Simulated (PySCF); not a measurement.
Isomers of C6H8AlF3, from PySCF, PBE0-D3(BJ)/def2-SVP geometry optimisation, gas phase. One conformer each, no zero-point energy, no frequencies.

Task: Which isomer lies lowest at this level?
A. `[F:1][C:2]([F:3])=[C:4]([F:5])[Al:6]1[CH2:7][CH2:8][CH2:9][CH2:10]1` with C2–C4–Al6–C7 0°, C4–Al6–C7–C8 168°, Al6–C7–C8–C9 36°, C7–C8–C9–C10 -53°, C8–C9–C10–Al6 36°: A = 2296, B = 587.5, C = 476.3 MHz, dipole 1.21 D
B. `[F:1][C:2]([F:3])=[C:4]([F:5])[C@H:6]1[CH2:7][CH2:8][CH2:9][AlH:10]1` with C2–C4–C6–C7 -100°, C4–C6–C7–C8 145°, C6–C7–C8–C9 -52°, C7–C8–C9–Al10 44°, C8–C9–Al10–C6 -23°: A = 1851, B = 865.3, C = 673.5 MHz, dipole 1.03 D
C. `[F:1][C:2]([F:3])=[C:4]([F:5])[C@@H:6]1[CH2:7][CH2:8][AlH:9][CH2:10]1` with C2–C4–C6–C7 -116°, C4–C6–C7–C8 -175°, C6–C7–C8–Al9 36°, C7–C8–Al9–C10 -12°, C8–Al9–C10–C6 -13°: A = 2406, B = 572.5, C = 552.0 MHz, dipole 1.98 D

Result: A. That is `FC(F)=[C](F)[Al]1[CH2]CC[CH2]1`, 2.5 kcal/mol below the next.

| SMILES | mapped SMILES | E (Eh) | relative (kcal/mol) | relative (kJ/mol) | dipole (D) |
| --- | --- | --- | --- | --- | --- |
| FC(F)=[C](F)[Al]1[CH2]CC[CH2]1 | [F:1][C:2]([F:3])=[C:4]([F:5])[Al:6]1[CH2:7][CH2:8][CH2:9][CH2:10]1 | -774.23777 | 0.0 | 0.0 | 1.21 |
| FC(F)=C(F)[C@H]1CC[CH2][AlH]1 | [F:1][C:2]([F:3])=[C:4]([F:5])[C@H:6]1[CH2:7][CH2:8][CH2:9][AlH:10]1 | -774.23374 | 2.5 | 10.6 | 1.03 |
| FC(F)=C(F)[C@@H]1C[CH2][AlH][CH2]1 | [F:1][C:2]([F:3])=[C:4]([F:5])[C@@H:6]1[CH2:7][CH2:8][AlH:9][CH2:10]1 | -774.22866 | 5.7 | 23.9 | 1.98 |

Cost: 3 timed runs behind this (PBE0-D3(BJ)/def2-SVP geometry optimisation; inputs of 18 atoms) needed 3 to 15 min of wall time each, on one thread of Arm Neoverse N1 or Arm Neoverse V2. The hosts were shared with other jobs, which can slow a run.
